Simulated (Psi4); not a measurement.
I2Sn, charge +1, doublet, geometry from GFN2-xTB of the parent state (such geometries of metal compounds can be far from the true shape) (a state made from the parent by changing its charge; the spin is typed, not shown lowest) (all electrons, no relativity).

Here is a job for Psi4.
```
memory 2 GB

molecule mol {
1 2
  Sn   -0.000629   -0.004605    1.211757
  I     1.134634   -1.926714   -0.578325
  I    -1.134041    1.931058   -0.564842
}

set basis sto-3g
set reference uks
set scf_type pk

energy('pbe0')
print_variables()
```

What is the computed total energy (Psi4 with PBE0/STO-3G)?

-19670.0186 Eh

What nuclear repulsion energy does PBE0/STO-3G give?

1312.2944 Eh

Predict the number of basis functions from PBE0/STO-3G.

81

These values belong to the state on which the SCF converged, which isn't shown to be the lowest.
